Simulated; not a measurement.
Reaction (formal exchange of groups at the Si–C bond): `COC(O)[SiH3]` + `BCCO` → `BCC(O)[SiH3]` + `COCO`

Program: an electronic-structure code. Geometries: PBE0-D4/def2-TZVP. ΔE: electronic, gas phase. CCSD(T)/CBS is the MP2 limit (def2-TZVPP, def2-QZVPP) plus CCSD(T) − MP2 in def2-TZVPP, frozen cores. This one scheme is used for every species. DFT in def2-TZVPP. One conformer a species, not always the lowest.

(1) Is it downhill or uphill in electronic energy at CCSD(T)/CBS, and by how much? (An estimate is asked.)

(2) What do these levels give: ωB97M-V, SCS-MP2/def2-TZVPP, CCSD/def2-TZVPP, SCS-MP2/def2-QZVPP, HF/CBS(def2), CCSD/CBS(def2)? (An estimate is asked.)

Largest T1 diagnostic among the species: 0.012.

Answers

(1) The calculation gave: Downhill: ΔE = -14.4 kJ/mol.

(2) The calculation gave: ωB97M-V -13.2, SCS-MP2/def2-TZVPP -15.4, CCSD/def2-TZVPP -14.4, SCS-MP2/def2-QZVPP -15.0, HF/CBS(def2) -11.4, CCSD/CBS(def2) -13.9 kJ/mol.

Wall times of runs on species here: CCSD(T)/def2-TZVPP single point (4 runs), 6.5 s to 5.7 min each. They ran on 2 to 4 threads of various AMD EPYC, Arm Neoverse and Intel Xeon processors, plus one NVIDIA H100 GPU for one of the runs. Shared hosts and GPUs; development build.
